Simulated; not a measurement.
Start from `N=[C](N)[InH2]` and change one atom or group to get `N=C(N)Br`.

PBE0-D4/def2-TZVP geometries, multiplicity 1. Each molecule was computed in one conformer, which needn't be the lowest.

Elements past krypton have def2 core potentials. Scalar relativity is left out up to krypton. Spin–orbit coupling is left out; it splits and shifts lone-pair levels of the heavy atoms by tenths of an eV.

| property | `N=[C](N)[InH2]` |
| --- | --- |
| size of the dipole moment (B3LYP/def2-TZVPP) / D | 2.32 |
| LUMO energy (ωB97M-V/def2-TZVPP) / eV | -0.52 |
| HOMO energy (ωB97M-V/def2-TZVPP) / eV | -8.74 |
| LUMO energy (PBE0/def2-TZVPP) / eV | -2.03 |
| LUMO energy (PBE/def2-TZVPP) / eV | -2.75 |
| HOMO–LUMO gap (PBE0/def2-TZVPP) / eV | 4.49 |

Problem. What does the change do to each property? (Estimate.)

Solution. The program gave:
```json
{"property": "size of the dipole moment (B3LYP/def2-TZVPP) / D", "`N=C(N)Br`": "3.89", "shift": "1.57"}
{"property": "LUMO energy (ωB97M-V/def2-TZVPP) / eV", "`N=C(N)Br`": "1.73", "shift": "2.25"}
{"property": "HOMO energy (ωB97M-V/def2-TZVPP) / eV", "`N=C(N)Br`": "-9.91", "shift": "-1.17"}
{"property": "LUMO energy (PBE0/def2-TZVPP) / eV", "`N=C(N)Br`": "-0.11", "shift": "1.92"}
{"property": "LUMO energy (PBE/def2-TZVPP) / eV", "`N=C(N)Br`": "-1.10", "shift": "1.65"}
{"property": "HOMO–LUMO gap (PBE0/def2-TZVPP) / eV", "`N=C(N)Br`": "7.54", "shift": "3.05"}
```

With PBE0 the HOMO falls by 1.13 eV and the LUMO rises by 1.92 eV, so the gap widens by about 3.05 eV. PBE moves the HOMO by -1.07 eV and ωB97M-V by -1.17 eV. The zero-point energy changes by -29.1 kJ/mol with -6 modes. Dipoles are sizes alone; their direction can turn.

B3LYP here is the variant with VWN-RPA as its local correlation; programs differ in this.

Positive LUMOs are unbound, so they and the gaps depend on the basis.

Wall times of runs on species here (7 to 9 atoms): PBE0-D4/def2-TZVPP single point (2 runs), 1.7 to 4 s each; B97M-V/def2-TZVPP single point (2 runs), 4.7 to 13 s each; wB97M-V/def2-TZVPP single point (2 runs), 6 to 17 s each; PBE0-D4/def2-TZVP relaxation (2 runs), 15 to 97 s each; PBE0-D4/def2-TZVP vibrational analysis (2 runs), 52 s to 3 min each. They ran on 2 to 4 threads of Arm Neoverse V1 (where recorded). Some hosts were shared, and the program was a development build.
